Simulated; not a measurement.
Exchange energies: the exact (Fock) value of the Kohn-Sham orbitals and density-functional approximations, as 100 (|E| - |E exact|)/|E exact|, negative where the magnitude is too small. Species: Al3+ [Ne]; Tc+ [Kr] 4d5 5s1; No9+ [Rn] 5f7. Calculated with a radial shooting solver on a logarithmic mesh with Libxc functionals: non-relativistic Kohn-Sham, LDA (Slater exchange, Perdew-Wang correlation), spin-polarised, spherical densities, point nucleus. Every spin shell is full or empty, so the densities are truly spherical. Functionals are evaluated on that one density, not self-consistently.

functional           Al3+       Tc+      No9+
exact (hartree)  -17.3661  -124.130  -505.293
LDA                 -8.60     -5.14     -3.45
PBE                 -0.63     -0.41     -0.35
RPBE                +0.06     -0.19     -0.25
PW86                +0.51     -0.08     -0.49
OPTX                +0.01     +1.09     +2.15
AM05                -7.36     -4.76     -3.29
SOGGA               -3.80     -2.38     -1.66
B86b                +0.04     +0.04     -0.04
EV93                +1.56     -0.17     -0.58
APBE                +0.56     +0.37     +0.18
TPSS                +0.30     -0.20     -0.50
r2SCAN              +0.14     -0.05     -0.26
MS2                 +0.19     -0.51     -0.70
Tao-Mo              -0.03     -0.74     -0.85
MVS                 -0.10     +0.06     +0.01

Time and hardware: 3 timed runs behind this took 0.19 to 0.6 s of wall time each, on one thread (processor not recorded).
